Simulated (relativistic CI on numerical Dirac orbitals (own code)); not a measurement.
What each ingredient does to the levels of Md39+

Base calculation: Dirac-Coulomb-Breit CI, separate exchange-only KLI orbitals for each configuration, model QED, unscaled Slater integrals.

CI space (outside the closed core [Kr] 4d10): 4f¹⁴5s², 4f¹⁴5s5p, 4f¹⁴5s5d, 4f¹⁴5s5f, 4f¹⁴5p5d, 4f¹⁴5s5g, 4f¹³5s²5p, 4f¹³5s²5d, 4f¹⁴5p², 4f¹³5p³, 4f¹³5p²5d, 4f¹⁴5d², 4f¹³5p5d², 4f¹³5d³, 4f¹⁴5f², 4f¹³5p5f², 4f¹³5d5f². Double excitations out of closed p, d and f shells are left out; levels of such configurations are missing from the list, as are those of other unlisted configurations, and high levels can miss mixing partners.

The lowest level and the first level of each name with at least 55 % of one term (blank where a level has no safe partner in the second run):

```csv
Level,Base (eV),Shift (eV)
4f¹⁴5s² ¹S0,0.000,0.000
4f¹⁴5s5p ³P°0,78.148,-15.886
4f¹⁴5s5p ³P°1,84.480,-22.218
4f¹⁴5p² ³P0,177.135,-39.673
4f¹⁴5s5p ³P°2,215.679,-153.417
4f¹⁴5s5p ¹P°1,228.162,-148.319
4f¹⁴5p² ³P1,308.663,-171.201
4f¹⁴5p² ¹D2,309.986,
4f¹³5s²5p ³D3,337.167,+213.552
4f¹⁴5s5d ³D1,355.509,-161.277
4f¹³5s²5p ³G3,357.449,+194.814
4f¹⁴5s5d ³D3,380.400,-186.168
4f¹⁴5s5d ¹D2,386.310,
4f¹⁴5p5d ³F°2,438.321,-179.949
```

At this charge energies of transitions that change n are usually good to better than 1 %, and those within a shell (Δn = 0) to a few per cent.

(1) One thing was changed in a second run, which moved the levels as shown. Which?
A. configuration mixing switched off
B. Breit term removed
C. QED terms removed
D. non-relativistic limit

## Answers

(1) D. Non-relativistic limit. Without relativity the fine structure collapses and s electrons lose their extra binding.

LS names give the leading component of a level, which can be under half, so a name can repeat, a term be missing and a line seem to break the LS rules.

Time and hardware: of two timed runs behind this, the shorter took 1.7 s of wall time and the longer 2.4 s, on one thread of AMD EPYC 9R45 (Zen 5). The hosts were shared with other jobs, which can slow a run.
